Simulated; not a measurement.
Input (BHLYP/def2-TZVPD):

Input:
```yaml
crystal:
  periodic: [false, false, false]
  atoms:
    - {symbol: Rb, position_ang: [-0.00000000, -0.00000000, -1.22824055]}
    - {symbol: Cl, position_ang: [0.00000000, 0.00000000, 2.67322944]}
basis:
  gaussian:
    orbitals: def2-TZVPD
hamiltonian:
  xc: {name: BHLYP}
total_charge: 1
magnetization: {spin_polarized: true, initial_magnetization: 1}
output: {forces: true}
```

Output:

```
WARN dft: RAYON_NUM_THREADS=1 ignored (pool sized by the plan → 1); use --threads N
Functional definition: BHLYP
integrals: 0.02 GiB planned
684 factors; their error is unknown
mean field: 0.25 GiB planned
mean field evaluation 1: about -13169.7373 eV, gradient 2.0e1 eV
mean field evaluation 2: about -13171.1384 eV, gradient 1.2e1 eV
mean field evaluation 4: about -13171.5715 eV, gradient 1.7e-1 eV
mean field evaluation 8: about -13171.6349 eV, gradient 2.0e-3 eV
mean field evaluation 16: about -13171.6349 eV, gradient 9.0e-6 eV
mean field -13171.63493352 eV, -484.0486557520 hartree, gradient 9.0e-6 eV, S^2 0.754739; 1 other end points of the search recorded, 0 dependent functions left out
the calculation of the forces begins
reference -13171.63509781 eV, -484.0486617895 hartree; 13, 12 occupied and 66, 67 virtual orbitals, 684 factors
Total energy: -13171.63509781 eV, -484.0486617895 hartree
Atom 0 at    -0.000000    -0.000000    -1.228241 Å, force    -0.000000     0.000000     0.084846 eV/Å
Atom 1 at     0.000000     0.000000     2.673229 Å, force     0.000000    -0.000000    -0.084846 eV/Å
Dipole moment:     0.000000     0.000000    -1.062175 e Å
```
